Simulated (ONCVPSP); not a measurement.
# Building the ONCV potential for erbium (Er) (PBE, scalar-relativistic).

* Element: Er (Z = 68)
* Generator: ONCVPSP 4.0.1
* Type: optimised norm-conserving Vanderbilt (ONCV)
* Functional: PBE
* Relativity: scalar-relativistic
* Frozen core: [Kr] 4d10
* Valence charge: 22
* Reference configuration: 4f12 5s2 5p6 5d1 6s1
* Partial waves: 5s+6s: rc 2.20 bohr, ncon 4, nbas 9, qcut 5.9 1/bohr, 2 projectors; 5p: rc 1.50 bohr, ncon 4, nbas 8, qcut 6.5 1/bohr, 1 projector; 5d: rc 3.10 bohr, ncon 4, nbas 9, qcut 4.1 1/bohr, 2 projectors, debl 3.7 Ha; 4f: rc 1.10 bohr, ncon 4, nbas 9, qcut 12.7 1/bohr, 2 projectors, debl 2.1 Ha
* Local potential: polynomial inside 0.70 bohr (lpopt 5, dvloc0 3 Ha)
* Core correction: polynomial model core, fcfact 0.4

(1) Estimate the cutoffs (Ha) at which the residual kinetic energy of the hardest occupied pseudo-wave falls to 1 and 0.1 mHa per electron.

(2) What does a ghost test show?

(3) Which valence shell sets the plane-wave cutoff?

Answers

(1) 185 Ha and 359 Ha.

(2) Ghosts flagged at negative energy: s at -462.3 eV, p at -229.1 eV; GHOST(+) flagged for d at 23.8 eV, d at 25.2 eV. A true bound ghost makes a file unfit for plane-wave use.

(3) 4f: 185 Ha for 1 mHa per electron, against 20 Ha for 5p.

4 of 4 tests not solved or not reliable. Not counted: 4f12 5s2 5p6 5d0 6s2 (all-electron energy unsafe for a near-neutral lanthanide with less than one 5d electron, printed error +16 meV); 4f12 5s2 5p6 5d0 6s1 (all-electron energy unsafe for a near-neutral lanthanide with less than one 5d electron, printed error +41 meV).

The ONCVPSP run behind this took 5.3 s of wall time on one thread (processor not recorded).
